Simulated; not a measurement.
One change: `N#[C][GeH3]` becomes `[CH3][GeH2][C]#N`.

PBE0-D4/def2-TZVP geometries, multiplicity 1.

Scalar relativity is left out up to krypton.

```json
{"property": "HOMO–LUMO gap (B3LYP/def2-TZVPP) / eV", "`N#[C][GeH3]`": "8.96"}
{"property": "HOMO energy (PBE0/def2-TZVPP) / eV", "`N#[C][GeH3]`": "-9.71"}
{"property": "HOMO–LUMO gap (PBE/def2-TZVPP) / eV", "`N#[C][GeH3]`": "7.14"}
{"property": "zero-point energy (PBE0-D4/def2-TZVP) / kJ/mol", "`N#[C][GeH3]`": "82.4"}
{"property": "size of the dipole moment (B3LYP/def2-TZVPP) / D", "`N#[C][GeH3]`": "3.90"}
{"property": "size of the dipole moment (PBE/def2-TZVPP) / D", "`N#[C][GeH3]`": "3.79"}
```

Question: Give the same properties after the change, and the shifts. (Estimate.)

Answer: the program gave:
| property | `[CH3][GeH2][C]#N` | shift |
| --- | --- | --- |
| HOMO–LUMO gap (B3LYP/def2-TZVPP) / eV | 8.62 | -0.34 |
| HOMO energy (PBE0/def2-TZVPP) / eV | -9.34 | 0.37 |
| HOMO–LUMO gap (PBE/def2-TZVPP) / eV | 6.91 | -0.23 |
| zero-point energy (PBE0-D4/def2-TZVP) / kJ/mol | 159.5 | 77.1 |
| size of the dipole moment (B3LYP/def2-TZVPP) / D | 4.33 | 0.43 |
| size of the dipole moment (PBE/def2-TZVPP) / D | 4.23 | 0.44 |

The zero-point energy changes by 77.1 kJ/mol with +9 modes. Dipoles are sizes alone; their direction can turn.

B3LYP here is the variant with VWN-RPA as its local correlation; programs differ in this.

Positive LUMOs are unbound, so they and the gaps depend on the basis.

Wall times of runs on species here (6 to 9 atoms): PBE0-D4/def2-TZVPP single point (2 runs), 1 to 4.7 s each; PBE0-D4/def2-TZVP relaxation (2 runs), 7.5 to 23 s each; PBE0-D4/def2-TZVP vibrational analysis (2 runs), 28 s to 4.5 min each. They ran on 2 to 4 threads of Arm Neoverse V1 (where recorded). Some hosts were shared, and the program was a development build.
